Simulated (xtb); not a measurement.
H₁₈CrN₆ (SMILES [NH3]->[Cr+3](<-[NH3])(<-[NH3])(<-[NH3])(<-[NH3])<-[NH3]), charge +3, quartet, at a GFN2-xTB geometry (such geometries of metal compounds can be far from the true shape), atoms displaced at random by about 0.06 Å a coordinate; GFN2-xTB (xtb 6.7.1).

Starting point, a job that works:

xtb was given this input:
```
$ xtb mol.xyz --gfn 2 --chrg 3 --uhf 3 --opt --json

# file mol.xyz
25

Cr    -0.07672812     0.00706889    -0.04518760
N      0.99189560    -1.37269449     1.31013673
H      0.71195167    -1.27451179     2.43189044
H      2.04011358    -1.22299081     1.44323462
H      0.94529328    -2.34924332     1.15575794
N     -1.15070327    -1.56810277    -0.77544422
H     -1.62912373    -2.21389435    -0.21984308
H     -0.66513780    -2.11457238    -1.54873708
H     -2.01436769    -1.37705207    -1.43440690
N     -1.65148820     0.39158347     1.52832529
H     -1.79498040    -0.29957907     2.23915222
H     -2.51524198     0.36319584     0.93718329
H     -1.52544366     1.32106350     1.90288852
N      1.57776914    -0.32676159    -1.47153843
H      1.15226624    -0.45741031    -2.37390356
H      2.07752971    -1.25897408    -1.40080455
H      2.24929696     0.32700205    -1.70108758
N      1.17025250     1.63389462     0.93149546
H      1.17351235     1.53936302     1.94343468
H      0.81327561     2.66972949     0.69509526
H      2.15668124     1.62972969     0.63395404
N     -0.93092002     1.38290761    -1.43971549
H     -1.36640384     0.99149836    -2.25172949
H     -0.29109788     2.03668927    -1.83560168
H     -1.59129688     2.13167668    -0.91057566
```

It converges to -27.16817 Eh.

Edit:
```diff
-$ xtb mol.xyz --gfn 2 --chrg 3 --uhf 3 --opt --json
+$ xtb mol.xyz --gfn 2 --chrg 3 --uhf 3 --opt --solvent --json
```

Q: What happens when this is run?

A: An option is misspelt. The program ignores the option; the run is otherwise unchanged.

Edit:
```diff
-$ xtb mol.xyz --gfn 2 --chrg 3 --uhf 3 --opt --json
+$ xtb mol.xyz --gfn 3 --chrg 3 --uhf 3 --opt --json
```

Q: What happens when this is run?

A: --gfn 3 names no method. The program accepts it and gives the same energy as the correct input, -27.16817 Eh, so here the slip does no harm.

Edit:
```diff
-$ xtb mol.xyz --gfn 2 --chrg 3 --uhf 3 --opt --json
+$ xtb mol.xyz --gfn 2 --chrg 3 --uhf 3 --opt --cycles 2 --json
```

Q: Predict the outcome of the edited job.

A: --cycles 2 stops the optimiser early. The run doesn't converge: `*** FAILED TO CONVERGE GEOMETRY OPTIMIZATION IN 2 ITERATIONS ***`.
